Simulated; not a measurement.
Reactions of C5H12O, SMILES `COC(C)(C)C`.

Isolated molecules relaxed with PBE0-D4/def2-TZVP; ΔE leaves out vibrations. CBS: MP2 limit from def2 TZ/QZ plus the TZ coupled-cluster correction, frozen cores. This one scheme is used for every species. DFT in def2-TZVPP. Elements past krypton have def2 core potentials. For Mo, Sn outer-core shells are correlated without core-valence functions, which leaves a few kJ/mol of doubt a bond. Each species was taken in one conformer, which may not be the lowest.

```
                                                                                               reaction  PBE-D4 (kJ/mol)  CCSD/CBS(def2) (kJ/mol)  CCSD(T)/CBS(def2) (kJ/mol)
                                              `COC(C)(C)C` + tert-butanol → `CC(C)(C)OC(C)(C)C` + CH₃OH               31                       32                          29
                                                        `COC(C)(C)C` + `CC(C)S` → `CSC(C)C` + `COC(C)C`                9                       16                          16
`COC(C)(C)C` + `[OH][Mo]([OH])([F])([F])([F])[Cl]` → `C[O][Mo]([OH])([F])([F])([F])[Cl]` + tert-butanol              -41                      -45                         -48
                `COC(C)(C)C` + `[NH2][Sn]([Cl])([Cl])[Cl]` → `CC(C)(C)[NH][Sn]([Cl])([Cl])[Cl]` + CH₃OH               -5                       -8                         -11
                                                `COC(C)(C)C` + `CC(C)B(O)O` → `COB(O)C(C)C` + `COC(C)C`               59                       66                          68
                                 `COC(C)(C)C` + `O[SiH2][SiH](O)F` → `CO[SiH2][SiH](O)F` + tert-butanol                7                        4                           6
```

Largest T1 diagnostic: 0.025, for `[OH][Mo]([OH])([F])([F])([F])[Cl]`, so its coupled-cluster energy is less sure.

Wall-clock times of runs on species here (6 to 27 atoms): PBE-D4/def2-TZVPP single point (15 runs), 1.4 to 16 s each on 2 to 6 threads, plus one NVIDIA H100 GPU for 8 of the runs; PBE0-D4/def2-TZVP vibrational analysis (7 runs), 29 s to 8.9 min each on 2 to 4 threads, plus one NVIDIA H100 GPU for one of the runs. They ran on various AMD EPYC and Arm Neoverse processors (where recorded). Some hosts and some GPUs were shared, and the program was a development build.
